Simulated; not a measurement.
`[AlH2][O]C=S` + H₂Se → `[AlH2][SeH]` + `OC=S` at 298.15 K and 1 bar (ligand exchange at the Al–O bond).

Computed with an electronic-structure code on PBE0-D4/def2-TZVP structures; ΔE is electronic, products minus reactants. CCSD(T)/CBS is the MP2 limit (def2-TZVPP, def2-QZVPP) plus CCSD(T) − MP2 in def2-TZVPP, frozen cores. This one scheme is used for every species. For Se outer-core shells are correlated without core-valence functions, which leaves a few kJ/mol of doubt a bond. Scalar relativity is left out up to krypton. One conformer a species, not always the lowest.

```json
{"species": "`[AlH2][O]C=S`", "CCSD(T)/CBS energy (Eh)": "-754.82851", "H − E (kJ/mol)": "108.5", "S (J/(mol·K))": "324.0"}
{"species": "H₂Se", "CCSD(T)/CBS energy (Eh)": "-2401.89790", "H − E (kJ/mol)": "45.8", "S (J/(mol·K))": "219.1"}
{"species": "`[AlH2][SeH]`", "CCSD(T)/CBS energy (Eh)": "-2644.54675", "H − E (kJ/mol)": "70.0", "S (J/(mol·K))": "281.5"}
{"species": "`OC=S`", "CCSD(T)/CBS energy (Eh)": "-512.17609", "H − E (kJ/mol)": "94.1", "S (J/(mol·K))": "260.5"}
```

H − E and S are ideal-gas, rigid-rotor, harmonic terms from PBE0-D4/def2-TZVP, for one conformer and one mirror image of each species. 1 Eh = 2625.50 kJ/mol, R = 8.31446 J/(mol·K).

Q: By hand: ΔE, ΔH, ΔS and ΔG.

A: ΔE = (-2644.54675) + (-512.17609) − (-754.82851) − (-2401.89790) = 0.00357 Eh = 9.4 kJ/mol. Δ(H − E) = 70.0 + 94.1 − 108.5 − 45.8 = 9.8, so ΔH = 19.2 kJ/mol. ΔS = 281.5 + 260.5 − 324.0 − 219.1 = -1.1 J/(mol·K). ΔG = 19.2 − 298.15 × (-1.1)/1000 = 19.5 kJ/mol.

Q: By hand: the equilibrium constant, and the temperature at which ΔG would vanish if ΔH and ΔS stayed fixed.

A: log₁₀ K = −ΔG/(RT ln 10) = -3.4. ΔH and −TΔS have one sign here, so there is no such temperature. One of them is within its doubt of zero, so this could turn.

The number of gas molecules stays the same, so ΔS is small and ΔH decides. A doubt of 5 kJ/mol in ΔE shifts log₁₀ K by 0.9 here. Other conformers and mirror images would add mixing entropy, several J/(mol·K) or more a flexible species. These are equilibria of isolated gas molecules and say nothing of rates. Largest T1 diagnostic: 0.018 (customary marks: 0.02 for closed shells, 0.045 for open ones).

Wall times of runs on species here (3 to 7 atoms): PBE0-D4/def2-TZVPP single point (4 runs), 0.56 to 1.4 s each; MP2/def2-QZVPP single point (2 runs), 5.5 to 6.5 s each; CCSD(T)/def2-TZVPP single point (4 runs), 1.4 to 13 s each; PBE0-D4/def2-TZVP relaxation (4 runs), 3.7 to 12 s each; CCSD(T)/def2-QZVPP single point (2 runs), 7.5 to 38 s each; PBE0-D4/def2-TZVP vibrational analysis (4 runs), 4.5 to 34 s each. They ran on 2 threads of various AMD EPYC and Intel Xeon processors (where recorded). Some hosts were shared, so the times are rough. The program was a development build.
